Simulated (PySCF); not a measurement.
`C#CBO[SiH2]OC`, C$_{3}$H$_{7}$BO$_{2}$Si

Geometry:
| atom | x (Å) | y (Å) | z (Å) |
| --- | --- | --- | --- |
| C1 | 3.894 | 0.389 | -0.522 |
| C2 | 2.982 | 0.595 | 0.236 |
| B3 | 1.833 | 0.869 | 1.202 |
| O4 | 0.591 | 0.518 | 0.927 |
| Si5 | -0.460 | -0.225 | -0.035 |
| O6 | -1.774 | 0.697 | 0.147 |
| C7 | -3.033 | 0.515 | -0.416 |
| H8 | 4.695 | 0.211 | -1.181 |
| H9 | 2.055 | 1.409 | 2.227 |
| H10 | -0.028 | -0.262 | -1.434 |
| H11 | -0.635 | -1.570 | 0.517 |
| H12 | -2.979 | 0.526 | -1.507 |
| H13 | -3.677 | 1.328 | -0.079 |
| H14 | -3.464 | -0.440 | -0.103 |

Computed with PySCF, GIAO BHandHLYP/pcSseg-1 magnetisability, rotational g tensor and spin-rotation constants, non-relativistic, gas phase. Geometry: GFN2-xTB.

(1) Give the nuclear spin-rotation constants along the inertial axes (H = +C I·J) beside the isotropic shieldings.

(2) How do the rotational constants and the g tensor change when H8, H9, H10, H11, H12, H13, H14 are replaced by deuterium?

Answers

(1) Rotational constants 7.8517, 0.8863, 0.8413 GHz. A star marks the isotopologue with that one atom substituted, in its own axes.
| atom | isotope | Caa (kHz) | Cbb (kHz) | Ccc (kHz) | mean (kHz) | σ (ppm) |
| --- | --- | --- | --- | --- | --- | --- |
| B3 | 11B | 2.669 | 0.240 | 0.141 | 1.016 | 69.7 |
| H8 | 1H | -0.274 | -0.047 | -0.096 | -0.139 | 29.3 |
| H9 | 1H | -0.619 | 0.043 | -0.075 | -0.217 | 27.2 |
| H10 | 1H | -0.617 | 0.024 | -0.066 | -0.219 | 27.0 |
| H11 | 1H | -0.656 | -0.086 | 0.040 | -0.234 | 27.3 |
| H12 | 1H | -0.812 | 0.018 | -0.062 | -0.285 | 28.2 |
| H13 | 1H | -0.485 | -0.035 | -0.042 | -0.187 | 27.8 |
| H14 | 1H | -0.601 | -0.094 | 0.022 | -0.224 | 28.2 |
| C1 | 13C* | 1.901 | 0.205 | 0.288 | 0.798 | 81.1 |
| C2 | 13C* | 1.409 | 0.171 | 0.331 | 0.637 | 94.0 |
| O4 | 17O* | -1.984 | -0.267 | -0.037 | -0.762 | 154.2 |
| Si5 | 29Si* | -4.253 | -0.524 | -0.489 | -1.756 | 400.1 |
| O6 | 17O* | -0.748 | -0.028 | -0.036 | -0.271 | 328.3 |
| C7 | 13C* | 1.144 | 0.178 | 0.178 | 0.500 | 137.6 |

For the geometry as given, no vibrational averaging.

(2) Constants 6.1269, 0.7891, 0.7463 GHz; g -0.0738, -0.0069, -0.0058, against -0.0943, -0.0077, -0.0065 before.

Run time: the PySCF run behind this (14 atoms in its input) took 21 s of wall time on one thread of Arm Neoverse V2, with a peak memory of 0.74 GiB. The host was shared with other jobs, which can slow a run.
